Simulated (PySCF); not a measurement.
# Telling isomers of C4H12NPSi2 apart by NMR

- coordinates at the GFN2-xTB level
- σ from GIAO-PBE0/pcSseg-1
- program: PySCF 2.14.0 with density-fitted response routines
- isolated molecule, one conformer, non-relativistic Hamiltonian, averaged over atoms made equivalent by symmetry, fast rotation or ring inversion

δ = σ(ref) − σ, references computed at the same level: $^{1}$H (σref 31.72) and $^{13}$C (σref 186.93) against TMS. Splittings of carbon signals by F and P are missing where no couplings were computed. Where no couplings were computed, multiplicities follow the n + 1 count of equivalent neighbours, and m marks all less simple cases (inequivalent or close neighbours, rings, F or P nearby). Shifts are as computed. Against solution values, carbons near 30 ppm lie about +3 ppm off and those near 130 ppm about +5 ppm. Of 1309 compounds with measured shifts, 239 miss one by over three times the rms of a fit or turn the order of signals round; such compounds aren't used in these exercises. OH and NH positions are gas-phase values without hydrogen bonding to other molecules.

(1) Tabulate the signals of `C=C/C=C\N([SiH3])[SiH2]P`, `CC#C[Si@](N)(P)[SiH2]C` and their relative energies.

(2) What is the quickest way to tell C=C/C=C\N([SiH3])[SiH2]P from CC#C[Si@](N)(P)[SiH2]C?

Results:

(1) 
| SMILES | carbon types | δC | δH | E rel. (kcal/mol) |
| --- | --- | --- | --- | --- |
| C=C/C=C\N([SiH3])[SiH2]P | 3×CH 1×CH2 | 142.8, 142.0, 130.1, 122.2 | 6.79 (m, 1H), 5.88 (m, 1H), 5.83 (m, 1H), 5.48 (m, 2H), 5.47 (m, 1H), 5.46 (m, 1H), 4.70 (s, 3H), 0.92 (m, 2H) | 10.7 |
| CC#C[Si@](N)(P)[SiH2]C | 2×C 2×CH3 | 113.3, 90.8, 6.0, -10.7 | 3.90 (m, 1H), 3.86 (m, 1H), 2.03 (s, 3H), 1.07 (m, 2H), 0.52 (br s, 2H), 0.23 (m, 3H) | 0.0 |

Energies are electronic energies at PBE0/pcSseg-1 on these geometries, without zero-point or thermal terms, each for the one conformer computed, which needn't be the lowest.

(2) Both give the same number of carbon signals, but DEPT or the intensities differ. The first has an alkene CH at 142.8 ppm, the second an alkyne carbon (C) at 113.3 ppm. In the proton spectra the most deshielded non-exchanging signals are 6.79 (m, 1H) and 3.90 (m, 1H).

Of two timed runs behind this (PBE0/pcSseg-1 NMR shielding; inputs of 20 atoms), the shorter took 83 s of wall time and the longer 85 s, on one thread of Arm Neoverse N1. The hosts were shared, so the times are rough.
